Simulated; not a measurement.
Consider the ligand exchange at a Zn–Te bond: `[CH3][Zn][TeH]` + `FC(F)(F)[SeH]` → `[CH3][Zn][Se]C(F)(F)F` + H₂Te.

Computed with an electronic-structure code on PBE0-D4/def2-TZVP structures; ΔE is electronic, products minus reactants. CBS: MP2 limit from def2 TZ/QZ plus the TZ coupled-cluster correction, frozen cores. Functionals use def2-TZVPP. B3LYP here is the variant with VWN-RPA as its local correlation; programs differ in this. HSE06 is defined as in plane-wave codes. Elements past krypton have def2 core potentials. For Se, Te outer-core shells are correlated without core-valence functions, which leaves a few kJ/mol of doubt a bond. Scalar relativity is left out up to krypton. Each species was taken in one conformer, which may not be the lowest.

```json
{"level": "LDA (SPW92)", "ΔE (kJ/mol)": "5.2", "difference from CCSD(T)/CBS": "0.3"}
{"level": "PBE-D4", "ΔE (kJ/mol)": "5.6", "difference from CCSD(T)/CBS": "0.7"}
{"level": "revPBE-D4", "ΔE (kJ/mol)": "4.6", "difference from CCSD(T)/CBS": "-0.3"}
{"level": "BLYP-D4", "ΔE (kJ/mol)": "2.9", "difference from CCSD(T)/CBS": "-2.0"}
{"level": "B97M-V", "ΔE (kJ/mol)": "-0.9", "difference from CCSD(T)/CBS": "-5.8"}
{"level": "PBE0-D4", "ΔE (kJ/mol)": "6.3", "difference from CCSD(T)/CBS": "1.4"}
{"level": "B3LYP-D4", "ΔE (kJ/mol)": "3.8", "difference from CCSD(T)/CBS": "-1.1"}
{"level": "r2SCANh-D4", "ΔE (kJ/mol)": "4.3", "difference from CCSD(T)/CBS": "-0.6"}
{"level": "r2SCAN0-D4", "ΔE (kJ/mol)": "5.3", "difference from CCSD(T)/CBS": "0.4"}
{"level": "HSE06-D4", "ΔE (kJ/mol)": "6.5", "difference from CCSD(T)/CBS": "1.6"}
{"level": "BHLYP-D4", "ΔE (kJ/mol)": "4.3", "difference from CCSD(T)/CBS": "-0.6"}
{"level": "CAM-B3LYP-D4", "ΔE (kJ/mol)": "2.0", "difference from CCSD(T)/CBS": "-2.9"}
{"level": "ωB97X-V", "ΔE (kJ/mol)": "1.8", "difference from CCSD(T)/CBS": "-3.1"}
{"level": "ωB97M-V", "ΔE (kJ/mol)": "2.0", "difference from CCSD(T)/CBS": "-2.9"}
{"level": "PBE", "ΔE (kJ/mol)": "7.4", "difference from CCSD(T)/CBS": "2.5"}
{"level": "revPBE", "ΔE (kJ/mol)": "8.9", "difference from CCSD(T)/CBS": "4.0"}
{"level": "r2SCAN", "ΔE (kJ/mol)": "4.3", "difference from CCSD(T)/CBS": "-0.6"}
{"level": "PBE0", "ΔE (kJ/mol)": "7.9", "difference from CCSD(T)/CBS": "3.0"}
{"level": "B3LYP", "ΔE (kJ/mol)": "6.7", "difference from CCSD(T)/CBS": "1.8"}
{"level": "r2SCANh", "ΔE (kJ/mol)": "5.0", "difference from CCSD(T)/CBS": "0.1"}
{"level": "r2SCAN0", "ΔE (kJ/mol)": "6.0", "difference from CCSD(T)/CBS": "1.1"}
{"level": "HSE06", "ΔE (kJ/mol)": "8.1", "difference from CCSD(T)/CBS": "3.2"}
{"level": "BHLYP", "ΔE (kJ/mol)": "6.1", "difference from CCSD(T)/CBS": "1.2"}
{"level": "CAM-B3LYP", "ΔE (kJ/mol)": "3.8", "difference from CCSD(T)/CBS": "-1.1"}
{"level": "LC-ωPBE", "ΔE (kJ/mol)": "3.8", "difference from CCSD(T)/CBS": "-1.1"}
{"level": "RPA@PBE/def2-TZVPP", "ΔE (kJ/mol)": "-0.4", "difference from CCSD(T)/CBS": "-5.3"}
{"level": "MP2/def2-SVP", "ΔE (kJ/mol)": "2.5", "difference from CCSD(T)/CBS": "-2.4"}
{"level": "CCSD/def2-SVP", "ΔE (kJ/mol)": "2.7", "difference from CCSD(T)/CBS": "-2.2"}
{"level": "CCSD(T)/def2-SVP", "ΔE (kJ/mol)": "2.0", "difference from CCSD(T)/CBS": "-2.9"}
{"level": "HF/def2-TZVPP", "ΔE (kJ/mol)": "7.6", "difference from CCSD(T)/CBS": "2.7"}
{"level": "MP2/def2-TZVPP", "ΔE (kJ/mol)": "6.4", "difference from CCSD(T)/CBS": "1.5"}
{"level": "SCS-MP2/def2-TZVPP", "ΔE (kJ/mol)": "4.6", "difference from CCSD(T)/CBS": "-0.3"}
{"level": "CCSD/def2-TZVPP", "ΔE (kJ/mol)": "2.7", "difference from CCSD(T)/CBS": "-2.2"}
{"level": "CCSD(T)/def2-TZVPP", "ΔE (kJ/mol)": "2.1", "difference from CCSD(T)/CBS": "-2.8"}
{"level": "HF/def2-QZVPP", "ΔE (kJ/mol)": "7.4", "difference from CCSD(T)/CBS": "2.5"}
{"level": "MP2/def2-QZVPP", "ΔE (kJ/mol)": "7.9", "difference from CCSD(T)/CBS": "3.0"}
{"level": "SCS-MP2/def2-QZVPP", "ΔE (kJ/mol)": "6.3", "difference from CCSD(T)/CBS": "1.4"}
{"level": "HF/CBS(def2)", "ΔE (kJ/mol)": "7.4", "difference from CCSD(T)/CBS": "2.5"}
{"level": "MP2/CBS(def2)", "ΔE (kJ/mol)": "9.1", "difference from CCSD(T)/CBS": "4.2"}
{"level": "CCSD/CBS(def2)", "ΔE (kJ/mol)": "5.4", "difference from CCSD(T)/CBS": "0.5"}
{"level": "CCSD(T)/CBS", "ΔE (kJ/mol)": "4.9", "difference from CCSD(T)/CBS": "0"}
```

Largest T1 diagnostic among the species: 0.013.

Leaving LDA and LC-ωPBE aside and taking each functional with its dispersion term where it has one, the values, not all of them listed here, spread over 7.8 kJ/mol, from B97M-V to PBE-QIDH.

Wall times of runs on species here (3 to 10 atoms): HSE06-D4/def2-TZVPP single point, 0.35 s on 2 threads; CCSD(T)/def2-SVP single point (2 runs), 0.25 to 4 s each on 2 to 4 threads; BHLYP-D4/def2-TZVPP single point (4 runs), 0.3 to 17 s each on 2 to 4 threads; CAM-B3LYP-D4/def2-TZVPP single point (4 runs), 0.35 to 18 s each on 2 to 4 threads; wB97X-V/def2-TZVPP single point (4 runs), 0.75 to 29 s each on 2 to 4 threads; PBE0-D4/def2-TZVP vibrational analysis (4 runs), 1.5 s to 3.2 min each on 2 to 4 threads, plus one NVIDIA H100 GPU for one of the runs. The processor was Arm Neoverse V2 (where recorded). Some hosts and some GPUs were shared, so the times are rough. The program was a development build.
